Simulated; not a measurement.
def2 core potentials replace the inner electrons of Sn.

Cartesian coordinates (Å):
```xyz
52

Sn     1.9787    -0.1026     0.0179
O      0.6810     1.5996    -0.1339
Sn    -1.3770     1.8872     0.3190
O     -2.2330    -0.0587     0.1871
Sn    -1.4059    -2.0117     0.3900
O      0.6538    -1.7873    -0.0801
O      1.4547    -0.1327    -2.0531
Sn     0.6243     1.8173    -2.2617
O     -1.4432     1.5855    -1.7965
Sn    -2.7504    -0.0925    -1.8919
O     -1.4746    -1.7885    -1.7355
Sn     0.5879    -2.0749    -2.1953
O      3.6273     1.2996    -0.5115
O      2.7057     2.5612    -2.1790
C      3.6372     2.1979    -1.4020
H      4.6041     2.7514    -1.5215
O      0.2911     3.9849    -1.9562
O     -1.0158     4.0369    -0.0817
C     -0.3590     4.5549    -1.0317
H     -0.3526     5.6748    -1.0589
O     -3.4532     2.6483     0.1923
O     -4.3775     1.3350    -1.4336
C     -4.3819     2.2687    -0.5789
H     -5.3426     2.8385    -0.4935
O     -4.3997    -1.4744    -1.3714
O     -3.4950    -2.7374     0.3054
C     -4.4192    -2.3709    -0.4783
H     -5.3901    -2.9182    -0.3660
O     -1.0884    -4.1804     0.0724
O      0.2137    -4.2234    -1.8065
C     -0.4433    -4.7454    -0.8591
H     -0.4569    -5.8655    -0.8427
O      2.6565    -2.8497    -2.0931
O      3.6065    -1.5432    -0.4765
C      3.5978    -2.4724    -1.3345
H      4.5563    -3.0430    -1.4409
H     -1.3249     2.1207     2.0198
H     -1.3410    -2.1667     2.1009
H      0.5529     1.9596    -3.9724
H     -3.1345    -0.1217    -3.5660
H      0.5092    -2.2768    -3.8993
C      2.4454    -0.1087     2.1276
C      1.2274     0.1919     3.0087
C      1.5666     0.1287     4.4742
C      1.4925     1.1651     5.3271
H      3.2502     0.6417     2.2575
H      2.8699    -1.1155     2.3170
H      0.8152     1.1945     2.7682
H      0.4207    -0.5473     2.7943
H      1.9186    -0.8530     4.8440
H      1.7642     1.0588     6.3888
H      1.1507     2.1597     4.9924
```
Charge 0, spin multiplicity 1.

Question: Estimate the HOMO, LUMO and HOMO–LUMO gap that PBE0-D3(BJ)/def2-SVP // PBE-D3(BJ)/def2-SVP returns for this input.

Answer: 
```yaml
HOMO: -7.44 eV
LUMO: -1.76 eV
HOMO–LUMO gap: 5.69 eV
```
